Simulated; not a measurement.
Polarisability of the gallium ion Ga3+, [Ar] 3d10, at imaginary frequency. Calculated with a radial shooting solver on a logarithmic mesh with Libxc functionals: scalar-relativistic Kohn-Sham, PBE, spin-polarised, spherical densities, finite nucleus; Fermi nuclear charge, rms radius 3.9973 fm. Response by self-consistent Sternheimer equations with the Hartree and adiabatic LDA kernel, the relativistic mass of each level held fixed and spin-orbit coupling left out.

| w (hartree) | alpha1(iw) (bohr^3) | alpha2(iw) (bohr^5) |
|---|---|---|
| 0.00266 | 1.507 | 3.241 |
| 0.0143 | 1.506 | 3.240 |
| 0.0360 | 1.506 | 3.235 |
| 0.0697 | 1.503 | 3.218 |
| 0.118 | 1.496 | 3.175 |
| 0.186 | 1.481 | 3.086 |
| 0.280 | 1.450 | 2.921 |
| 0.413 | 1.392 | 2.659 |
| 0.605 | 1.293 | 2.305 |
| 0.892 | 1.140 | 1.898 |
| 1.35 | 0.9347 | 1.477 |
| 2.12 | 0.6905 | 1.054 |
| 3.59 | 0.4311 | 0.6426 |
| 6.94 | 0.1986 | 0.2881 |
| 17.5 | 0.04967 | 0.06694 |

Static values: alpha1 = 1.507 bohr^3 (0.2232 angstrom^3; uncoupled 1.855), alpha2 = 3.241 bohr^5, alpha3 = 8.933 bohr^7. C6 = 3.374, C8 = 29.01, triple-dipole C9 = 3.406 atomic units. One-pole (London) frequency 4 C6 / (3 alpha1^2) = 1.982 hartree, against 1.929 for minus the highest occupied eigenvalue.

Timing: the calculation behind this took 0.57 s (wall time) on one thread (processor not recorded).
